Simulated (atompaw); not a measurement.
**Logarithmic derivatives: Ti, PAW (atompaw)**

| Quantity | Value |
| --- | --- |
| Element | Ti (Z = 22) |
| Generator | atompaw 4.2.0.5 |
| Type | PAW |
| Functional | PBE |
| Relativity | scalar-relativistic |
| Frozen core | [Ne] |
| Valence charge | 12 |
| Reference configuration | 3s2 3p6 3d1 4s0 4p0 (charge +3) |
| Partial waves | 3s (bound): rc 1.55 bohr; 4s (bound, empty): rc 2.20 bohr; 3p (bound): rc 1.15 bohr; 4p (bound, empty): rc 1.90 bohr; 3d (bound): rc 2.20 bohr; 3d channel at 0.1 Ry: rc 2.20 bohr |
| Local potential | troulliermartins scheme with l = 3 at 0.5 Ry, radius 2.10 bohr |
| Core correction | smooth core density matched at 1.75 bohr |
| Augmentation charge | sinc compensation charge, radius 2.15 bohr; PAW radius 2.20 bohr; waves and projectors: custom polynom2 7 10 vanderbiltortho |

The phase is arctan(r·u′/u) with u = r·R(r), unwrapped; energies in Ry, scanned from -9 to 5 Ry. A pole is an energy at which the radial function vanishes at the test radius. The pseudo phase is shifted by a multiple of π to meet the all-electron one at the reference energy, and phase errors are pseudo minus all-electron; the curves can meet again beyond the range given. Levels narrower than the energy grid can be missing from the lists of poles.

| channel | radius (bohr) | reference energy (Ry) | poles, all-electron | poles, pseudo | unbroken range about the reference energy with phases within 0.05 rad | phase error 1 Ry above the reference energy (rad) |
| --- | --- | --- | --- | --- | --- | --- |
| s | 2.21 | -1.94 | -6.89, 2.32 | -6.89, 1.88 | below 2.9 | -0.009 |
| p | 2.21 | -1.54 | -5.04, 3.36 | -5.04, 3.25 | the whole range | -0.003 |
| d | 2.21 | -2.55 | -2.16, 4.61 | -2.16 | the whole range | +0.003 |

Phases in the d channel:

```json
{"E (Ry)": "-9.00", "all-electron": "1.400", "pseudo": "1.403"}
{"E (Ry)": "-8.52", "all-electron": "1.394", "pseudo": "1.397"}
{"E (Ry)": "-8.04", "all-electron": "1.387", "pseudo": "1.390"}
{"E (Ry)": "-7.56", "all-electron": "1.379", "pseudo": "1.382"}
{"E (Ry)": "-7.08", "all-electron": "1.369", "pseudo": "1.373"}
{"E (Ry)": "-6.60", "all-electron": "1.358", "pseudo": "1.362"}
{"E (Ry)": "-6.12", "all-electron": "1.345", "pseudo": "1.349"}
{"E (Ry)": "-5.64", "all-electron": "1.330", "pseudo": "1.333"}
{"E (Ry)": "-5.16", "all-electron": "1.309", "pseudo": "1.313"}
{"E (Ry)": "-4.68", "all-electron": "1.282", "pseudo": "1.286"}
{"E (Ry)": "-4.20", "all-electron": "1.241", "pseudo": "1.246"}
{"E (Ry)": "-3.72", "all-electron": "1.170", "pseudo": "1.175"}
{"E (Ry)": "-3.24", "all-electron": "0.992", "pseudo": "0.999"}
{"E (Ry)": "-2.76", "all-electron": "-0.169", "pseudo": "-0.163"}
{"E (Ry)": "-2.28", "all-electron": "-1.494", "pseudo": "-1.493"}
{"E (Ry)": "-1.80", "all-electron": "-1.706", "pseudo": "-1.703"}
{"E (Ry)": "-1.32", "all-electron": "-1.814", "pseudo": "-1.812"}
{"E (Ry)": "-0.84", "all-electron": "-1.916", "pseudo": "-1.913"}
{"E (Ry)": "-0.36", "all-electron": "-2.052", "pseudo": "-2.051"}
{"E (Ry)": "0.12", "all-electron": "-2.294", "pseudo": "-2.294"}
{"E (Ry)": "0.60", "all-electron": "-2.815", "pseudo": "-2.808"}
{"E (Ry)": "1.08", "all-electron": "-3.635", "pseudo": "-3.605"}
{"E (Ry)": "1.56", "all-electron": "-4.145", "pseudo": "-4.111"}
{"E (Ry)": "2.04", "all-electron": "-4.376", "pseudo": "-4.344"}
{"E (Ry)": "2.52", "all-electron": "-4.499", "pseudo": "-4.467"}
{"E (Ry)": "3.00", "all-electron": "-4.575", "pseudo": "-4.542"}
{"E (Ry)": "3.48", "all-electron": "-4.628", "pseudo": "-4.593"}
{"E (Ry)": "3.96", "all-electron": "-4.668", "pseudo": "-4.630"}
{"E (Ry)": "4.44", "all-electron": "-4.702", "pseudo": "-4.660"}
{"E (Ry)": "4.92", "all-electron": "-4.731", "pseudo": "-4.683"}
```

Run time: the atompaw run behind this took 1.8 s (wall time) on one thread (processor not recorded).
